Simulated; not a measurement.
All-electron atom: neutral actinium in [Rn] 6d(up 0.5, down 0.5) 7s2 (fractional occupations, a model configuration).

All-electron calculation, scalar-relativistic Kohn-Sham, SCAN, spin-polarised, spherical densities, finite nucleus; meta-GGA in the generalised Kohn-Sham scheme; Fermi nuclear charge, rms radius 5.6697 fm. Program: a radial shooting solver on a logarithmic mesh with Libxc functionals.

Energy parts (eV):
total: -699207.27
kinetic: 810840.41
electron-nucleus: -1760083.15
Hartree: 262179.36
exchange-correlation: -12143.89

Orbitals (lengths in bohr, moments of r in powers of bohr; r(max) is where P^2 peaks):
\begin{tabular}{lrrr}
orbital & occ. & eigenvalue (eV) & r(max) \\ \hline
1s & 2 & -107109.1 & 0.008615 \\
2s & 2 & -19808.79 & 0.05076 \\
2p & 6 & -16638.69 & 0.04302 \\
3s & 2 & -4955.277 & 0.1434 \\
3p & 6 & -4063.338 & 0.1453 \\
3d & 10 & -3245.765 & 0.1189 \\
4s & 2 & -1239.245 & 0.3204 \\
4p & 6 & -946.3069 & 0.3406 \\
4d & 10 & -636.0663 & 0.3444 \\
4f & 14 & -303.5660 & 0.3024 \\
5s & 2 & -266.4480 & 0.6747 \\
5p & 6 & -178.2991 & 0.7487 \\
5d & 10 & -81.4355 & 0.8541 \\
6s & 2 & -41.3123 & 1.463 \\
6p & 6 & -20.6553 & 1.748 \\
6d & 1 & -2.1950 & 2.621 \\
7s & 2 & -4.0421 & 3.719 \\
\end{tabular}

The highest occupied level is 6d at -2.195 eV. The electron density at the nucleus is 5.308e+06 e/bohr^3 (large components only). The density falls to 0.001 e/bohr^3 at r = 5.55 bohr.

Time and hardware: the run behind this took 0.45 s (wall time) on one thread (processor not recorded).
